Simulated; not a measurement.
`O[SiH2]I` + `FC[SiH2][SiH3]` → `O[SiH2][SiH2]CF` + `[SiH3]I`  (redistribution)

Computed with an electronic-structure code on PBE0-D4/def2-TZVP structures; ΔE is electronic, products minus reactants. CCSD(T)/CBS adds triple-zeta CCSD(T) − MP2 to the extrapolated MP2 energy (def2 sets, frozen cores). DFT in def2-TZVPP. def2 core potentials past Kr. For I outer-core shells are correlated without core-valence functions, which leaves a few kJ/mol of doubt a bond. Each species was taken in one conformer, which may not be the lowest.

| species | B2PLYP energy (Eh) |
| --- | --- |
| `O[SiH2]I` | -664.02212 |
| `FC[SiH2][SiH3]` | -720.86066 |
| `O[SiH2][SiH2]CF` | -796.12506 |
| `[SiH3]I` | -588.74960 |

**Question.** Work out ΔE.

**Answer.** ΔE = (-796.12506) + (-588.74960) − (-664.02212) − (-720.86066) = 0.00812 Eh = +5.1 kcal/mol. CCSD(T)/CBS gives +5.1 kcal/mol.

Largest T1 diagnostic among the species: 0.012.

In def2-TZVPP, CCSD(T) changes the Hartree–Fock value by +0.7 kcal/mol (the triples alone add +0.2 kcal/mol) and MP2 changes it by +1.0 kcal/mol.

Wall-clock times of runs on species here (5 to 12 atoms): PBE0-D4/def2-TZVPP single point (4 runs), 1.5 to 14 s each; CCSD(T)/def2-TZVPP single point (4 runs), 13 s to 4.4 min each. They ran on 2 to 4 threads of various AMD EPYC and Arm Neoverse processors (where recorded). Some hosts were shared, and the program was a development build.
